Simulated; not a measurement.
Results of a calculation; reference values are marked as such.
The americium ion Am6+ is in [Rn] 5f3. Code: a radial shooting solver on a logarithmic mesh with Libxc functionals. Model: scalar-relativistic Kohn-Sham, PBE, spin-polarised, spherical densities, finite nucleus; Fermi nuclear charge, rms radius of each element as measured or else 0.836 A^(1/3) + 0.57 fm. Open shells are filled with parallel spins first. One electron is removed from 6s, 5f, 5d, 6p in turn, with full relaxation. Which removal costs least, and what does each cost?

Answer. 5f 88.658 eV; 6p 97.301 eV; 6s 130.70 eV; 5d 202.29 eV. The 5f electron leaves first.

Run times: 5 timed runs behind this took 0.39 to 0.41 s of wall time each (median 0.4 s), on one thread (processor not recorded).
